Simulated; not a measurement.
C2H6BFSi can be A, `B[C@@H]1C[Si@@H]1F`, or B, `C=C[SiH2]BF`.

Program: an electronic-structure code. Geometries: PBE0-D4/def2-TZVP. ΔE: electronic, gas phase. CCSD(T)/CBS is the MP2 limit (def2-TZVPP, def2-QZVPP) plus CCSD(T) − MP2 in def2-TZVPP, frozen cores. DFT in def2-TZVPP. B3LYP here is the variant with VWN-RPA as its local correlation; programs differ in this. Each species was taken in one conformer, which may not be the lowest.

Question: Which is lower in electronic energy at CCSD(T)/CBS, and by how much? (Estimate.)

Answer: the program gave: A, by 28.5 kJ/mol.

Question: Give E(B) − E(A) in kJ/mol with B3LYP, ωB97M-V, B2PLYP, B3LYP-D4, HF/def2-TZVPP, r2SCAN-D4, CCSD(T)/def2-TZVPP. (Estimate.)

Answer: Computed: B3LYP 15.0, ωB97M-V 37.2, B2PLYP 23.5, B3LYP-D4 16.9, HF/def2-TZVPP -5.5, r2SCAN-D4 41.7, CCSD(T)/def2-TZVPP 22.7. The order is the other way round with HF/def2-TZVPP.

Largest T1 diagnostic: 0.014.

From PBE to PBE0 (25 % exact exchange), in def2-TZVPP and without D4, E(B) − E(A) moves by +6.0 kJ/mol. In def2-TZVPP, CCSD(T) changes the Hartree–Fock value by +28.2 kJ/mol (the triples alone add +1.9 kJ/mol) and MP2 changes it by +50.6 kJ/mol.

Wall times of runs on species here (11 atoms): PBE0-D4/def2-TZVPP single point (2 runs), 2.6 to 4.6 s each; B97M-V/def2-TZVPP single point, 9 s; MP2/def2-QZVPP single point (2 runs), 20 to 33 s each; CCSD(T)/def2-TZVPP single point (2 runs), 2.1 to 3.3 min each. They ran on 4 threads of Arm Neoverse N1 or Arm Neoverse V1. The hosts were shared, and the program was a development build.
